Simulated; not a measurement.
The numbers below are computed, except where a source is named.
All-electron atom: Np3+ in [Rn] 5f3 6d1 (not the ground configuration). Level of theory: Dirac Kohn-Sham, PBE, spin-unpolarised, spherical densities, finite nucleus; open shells fill j = l - 1/2 first; Fermi nuclear charge, rms radius 5.7436 fm (a radial shooting solver on a logarithmic mesh with Libxc functionals).

Radial electron density D(r) = 4 pi r^2 rho(r):

r (bohr),D(r) (e/bohr)
0.002887,81.78
0.003913,105.7
0.005303,128.0
0.007187,142.5
0.00974,144.1
0.0132,134.5
0.01789,127.0
0.02444,140.3
0.03312,169.7
0.04489,179.1
0.06084,154.7
0.08245,150.1
0.1117,175.2
0.1514,146.0
0.2053,108.5
0.2804,127.1
0.38,93.02
0.515,47.56
0.698,38.50
0.946,23.90
1.282,13.29
1.738,7.846
2.355,2.841
3.217,0.5217
4.36,0.05674
5.909,0.002759

D(r) has 4 maxima, at r = 0.00864, 0.0414, 0.115, 0.287 bohr, and minima at 0.0177, 0.0731, 0.205 bohr, inside which lie 2.07, 10.90, 30.18 electrons.

Timing: the run behind this needed 0.27 s of wall time on one thread (processor not recorded).
